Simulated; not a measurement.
Species: neutral lead. Configuration: [Hg] 6p2 (the NIST ground configuration).

Method: Dirac Kohn-Sham, exchange-only B88, spin-unpolarised, spherical densities, finite nucleus; open shells fill j = l - 1/2 first; Fermi nuclear charge, rms radius 5.5012 fm; computed with a radial shooting solver on a logarithmic mesh with Libxc functionals.

Energy parts (hartree):
| part | energy |
|---|---|
| total | -20919.3319 |
| kinetic | 24330.5971 |
| electron-nucleus | -52936.6690 |
| Hartree | 8073.4997 |
| exchange | -386.7598 |

Orbitals (lengths in bohr, moments of r in powers of bohr; r(max) is where P^2 peaks):
\begin{tabular}{lrrrrr}
orbital & occ. & eigenvalue (hartree) & r(max) & <r^2> & <r> \\ \hline
1s1/2 & 2 & -3231.122 & 0.009845 & 0.0003575 & 0.01606 \\
2s1/2 & 2 & -577.4067 & 0.05739 & 0.005366 & 0.06692 \\
2p1/2 & 2 & -554.7769 & 0.04198 & 0.003774 & 0.05487 \\
2p3/2 & 4 & -474.3005 & 0.04969 & 0.004956 & 0.06379 \\
3s1/2 & 2 & -138.5223 & 0.1615 & 0.03477 & 0.1740 \\
3p1/2 & 2 & -128.2470 & 0.1504 & 0.03158 & 0.1644 \\
3p3/2 & 4 & -110.2925 & 0.1660 & 0.03792 & 0.1807 \\
3d3/2 & 4 & -93.29730 & 0.1289 & 0.02892 & 0.1570 \\
3d5/2 & 6 & -89.47572 & 0.1331 & 0.03064 & 0.1619 \\
4s1/2 & 2 & -31.28513 & 0.3628 & 0.1668 & 0.3842 \\
4p1/2 & 2 & -26.82702 & 0.3603 & 0.1691 & 0.3853 \\
4p3/2 & 4 & -22.43094 & 0.3919 & 0.2004 & 0.4199 \\
4d3/2 & 4 & -15.14357 & 0.3831 & 0.2083 & 0.4246 \\
4d5/2 & 6 & -14.32310 & 0.3927 & 0.2191 & 0.4357 \\
5s1/2 & 2 & -5.19943 & 0.7898 & 0.8181 & 0.8543 \\
4f5/2 & 6 & -4.88867 & 0.3475 & 0.2436 & 0.4509 \\
4f7/2 & 8 & -4.70377 & 0.3520 & 0.2504 & 0.4572 \\
5p1/2 & 2 & -3.67589 & 0.8279 & 0.9397 & 0.9127 \\
5p3/2 & 4 & -2.85296 & 0.9051 & 1.141 & 1.005 \\
5d3/2 & 4 & -0.75632 & 1.055 & 1.922 & 1.283 \\
5d5/2 & 6 & -0.66185 & 1.088 & 2.083 & 1.334 \\
6s1/2 & 2 & -0.38272 & 1.979 & 6.302 & 2.350 \\
6p1/2 & 2 & -0.12149 & 2.446 & 11.92 & 3.176 \\
6p3/2 & 0 & -0.07427 & 2.860 & 17.54 & 3.827 \\
\end{tabular}

The highest occupied level is 6p1/2 at -3.306 eV. The electron density at the nucleus is 2.737e+06 e/bohr^3. Summed over all electrons, <r^2> = 72.43 bohr^2, which gives a Langevin (diamagnetic) susceptibility term of -57.4 x 10^-6 cm^3/mol. For comparison, the ionisation energy in NIST's Atomic Spectra Database is 7.417 eV (measured). In exact Kohn-Sham theory the highest level is minus the ionisation energy, but local and semilocal functionals leave it too shallow, through self-interaction and a potential that decays too fast; potentials with the right tail come closer. The density falls to 0.001 e/bohr^3 at r = 4.67 bohr.

Beside tabulated values, note that spin-unpolarised runs miss the spin-polarisation part of the exchange energy of open shells.

Run time: the run behind this took 0.19 s of wall time on one thread (processor not recorded).
